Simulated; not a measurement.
Spin states of InF3, started from a rough parent molecule geometry. Each multiplicity (1, 3) was relaxed separately from this start (or a copy with other small noise):

```xyz
4

In    -0.0125     0.0216    -0.0094
F     -1.6603    -1.0589     0.0308
F      0.0080     1.8320    -0.7208
F      1.6648    -0.7948     0.6994
```

Charge 0. Energies are electronic, without zero-point terms. Runs at multiplicity 5 are not shown (unconverged, doubtful or too high), so this orders the listed states alone. The multiplicity alone is fixed; the spatial state is the one that the search reached.

**Question.** What spin state does PBE0/def2-TZVP with def2 ECPs (unrestricted) prefer here?

**Answer.** Singlet < triplet. The singlet lies lowest; the triplet follows 82.6 kcal/mol above it.

```json
[
 {"state": "singlet", "ΔE (kcal/mol)": "0.0", "<S²>": "0.00", "point group": "D3h", "bonding": "same bonds, trigonal planar", "Hessian": "minimum"},
 {"state": "triplet", "ΔE (kcal/mol)": "82.6", "<S²>": "2.01", "point group": "Cs", "bonding": "same bonds, pyramidal, angles summing to 276°", "Hessian": "minimum"}
]
```

- singlet: distances In1–F2 1.919 Å, In1–F3 1.919 Å, In1–F4 1.919 Å; angles at In1 120, 120, 120°.
- triplet: distances In1–F2 2.128 Å, In1–F3 1.950 Å, In1–F4 2.128 Å; angles at In1 55, 110, 110°.

Spin–orbit coupling is left out, which matters for heavy atoms.
